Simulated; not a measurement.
Reactions of C₂H₇B₂Cl, SMILES `BCB(C)Cl`.

Program: an electronic-structure code. Geometries: PBE0-D4/def2-TZVP. ΔE: electronic, gas phase. CCSD(T)/CBS is the MP2 limit (def2-TZVPP, def2-QZVPP) plus CCSD(T) − MP2 in def2-TZVPP, frozen cores. This one scheme is used for every species. For Ge, Se outer-core shells are correlated without core-valence functions, which leaves a few kJ/mol of doubt a bond. Scalar relativity is left out up to krypton. One conformer a species, not always the lowest.

(1) Order these by ΔE at CCSD(T)/CBS, lowest first. (Best estimate.)
A. `BCB(C)Cl` + H₂Se → `CB(Cl)[SeH]` + `BC`
B. `BCB(C)Cl` + `N=C=N` → `BN=C=N` + `CB(C)Cl`
C. `BCB(C)Cl` + `CC(=N)F` → `BC(C)=N` + `CB(Cl)CF`
D. `BCB(C)Cl` → `BB(C)CCl`
E. `BCB(C)Cl` + H₂O → `BCB(C)O` + HCl
F. `BCB(C)Cl` + H₂ → `BCBCl` + CH₄
G. `BCB(C)Cl` + `CCN` → `BCBCl` + `CCNC`
H. `BCB(C)Cl` + `[SiH3][NH][GeH3]` → `C[B](Cl)[GeH3]` + `BCN[SiH3]`

Largest T1 diagnostic: 0.017, for `N=C=N`.

Results:

(1) B (-98.7 kJ/mol), A (-52.8 kJ/mol), E (-36.2 kJ/mol), F (-14.6 kJ/mol), G (+80.0 kJ/mol), C (+89.4 kJ/mol), H (+123.9 kJ/mol), D (+197.9 kJ/mol).

Wall-clock times of runs on species here: PBE0-D4/def2-TZVP vibrational analysis (21 runs), 0.15 s to 3.1 min each. They ran on 2 to 4 threads of various AMD EPYC, Arm Neoverse and Intel Xeon processors (where recorded). Some shared hosts; development build.
